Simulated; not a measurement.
Po75+, 9 electrons, occupied as [He] 2s2 2p5.

Method: Dirac Kohn-Sham, PBE, spin-unpolarised, spherical densities, finite nucleus; open shells fill j = l - 1/2 first; Fermi nuclear charge, rms radius 5.5628 fm; computed with a radial shooting solver on a logarithmic mesh with Libxc functionals.

Energy parts (eV):
total: -380037.60
kinetic: 470161.58
electron-nucleus: -868076.67
Hartree: 21939.20
exchange-correlation: -4061.71

Orbitals (lengths in bohr, moments of r in powers of bohr; r(90%) holds 90 % of the orbital's charge):
orbital,occ.,eigenvalue (eV),r(90%)
1s1/2,2,-100829.8,0.0285
2s1/2,2,-23967.15,0.0995
2p1/2,2,-23478.30,0.0865
2p3/2,3,-20906.28,0.0978

The highest occupied level is 2p3/2 at -20906 eV. Summed over all electrons, <r^2> = 0.03033 bohr^2, which gives a Langevin (diamagnetic) susceptibility term of -0.024 x 10^-6 cm^3/mol. For comparison, the ionisation energy in NIST's Atomic Spectra Database is 21050 eV (theoretical). In exact Kohn-Sham theory the highest level is minus the ionisation energy; the functional's error, spin-orbit coupling or QED terms that a run lacks, the filling of open shells and the uncertainty of a tabulated value can all part the two. The density falls to 0.001 e/bohr^3 at r = 0.28 bohr.

Beside tabulated values, note that spin-unpolarised runs miss the spin-polarisation part of the exchange energy of open shells.

Cost: the calculation behind this needed 0.04 s (wall time) on one thread (processor not recorded).
